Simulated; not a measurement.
Reactions of Cl3HSiTe (`Cl[Si](Cl)(Cl)[TeH]`).

Computed with an electronic-structure code on PBE0-D4/def2-TZVP structures; ΔE is electronic, products minus reactants. CCSD(T)/CBS adds triple-zeta CCSD(T) − MP2 to the extrapolated MP2 energy (def2 sets, frozen cores). This one scheme is used for every species. Functionals use def2-TZVPP. B3LYP here is the variant with VWN-RPA as its local correlation; programs differ in this. def2 core potentials past Kr. For Te outer-core shells are correlated without core-valence functions, which leaves a few kJ/mol of doubt a bond. Each species was taken in one conformer, which may not be the lowest.

```csv
reaction,B3LYP-D4 (eV),r2SCAN-D4 (eV),ωB97M-V (eV)
`Cl[Si](Cl)(Cl)[TeH]` + `CF` → `FC[TeH]` + `Cl[SiH](Cl)Cl`,0.98,0.96,0.96
`Cl[Si](Cl)(Cl)[TeH]` + `OB(O)O` → `OB(O)O[Si](Cl)(Cl)Cl` + H₂Te,-0.57,-0.55,-0.59
`Cl[Si](Cl)(Cl)[TeH]` + `O[Si](F)(F)F` → `F[Si](F)(F)O[Si](Cl)(Cl)Cl` + H₂Te,-0.71,-0.65,-0.68
`Cl[Si](Cl)(Cl)[TeH]` + `C=C=O` → `O=C=C[TeH]` + `Cl[SiH](Cl)Cl`,0.81,0.82,0.80
`Cl[Si](Cl)(Cl)[TeH]` + PH₃ → `P[TeH]` + `Cl[SiH](Cl)Cl`,0.24,0.23,0.24
`Cl[Si](Cl)(Cl)[TeH]` + `N=C(O)[SiH3]` → `O[Si](Cl)(Cl)Cl` + `N=C([SiH3])[TeH]`,-0.39,-0.38,-0.36
```

Give the CCSD(T)/CBS values in the same order. (An estimate is asked.)

The calculation gave: 0.99, -0.51, -0.62, 0.80, 0.25, -0.45 eV.

Largest T1 diagnostic: 0.016, for `C=C=O`.

Wall-clock times of runs on species here: PBE0-D4/def2-TZVP vibrational analysis (13 runs), 1.5 s to 2.7 min each. They ran on 2 to 4 threads of various Arm Neoverse and Intel Xeon processors (where recorded), plus one NVIDIA H100 GPU for one of the runs. Some shared hosts and GPUs; development build.
